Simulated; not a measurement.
Valence configurations of the berkelium ion Bk+ (all share [Rn]). All-electron calculation, scalar-relativistic Kohn-Sham, PBE, spin-unpolarised, spherical densities, point nucleus. Program: a radial shooting solver on a logarithmic mesh with Libxc functionals. Energies are relative to 5f9 7s1; eigenvalues in eV.

valence          E (eV)    e(5f)   e(6d)   e(7p)    e(7s)
5f9 7s1           0.000  -10.091       -       -   -9.246
5f10              0.753   -5.658       -       -        -
5f9 6d1           2.768   -9.109  -5.943       -        -
5f8 7s2           2.806  -15.421       -       -  -10.650
5f8.5 7s1 7p0.5   3.153  -13.488       -  -5.914  -10.442
5f8 6d1 7s1       4.944  -14.064  -7.782       -  -10.033
5f8 7s1 7p1       7.658  -17.017       -  -6.650  -11.583
5f7.5 7s1.5 7p1  10.949  -19.883       -  -6.982  -12.253
5f7 6d2 7s1      12.746  -18.178  -8.940       -  -10.676
5f7 7s1 7p2      21.057  -24.356       -  -7.958  -13.724

NIST lists [Rn] 5f9 7s1 as the ground configuration; this level of theory agrees among the configurations tried. The energies are those of spherical spin-averaged densities, not of single terms.

Timing: 10 timed runs behind this took 0.16 to 0.21 s of wall time each (median 0.17 s), on one thread (processor not recorded).
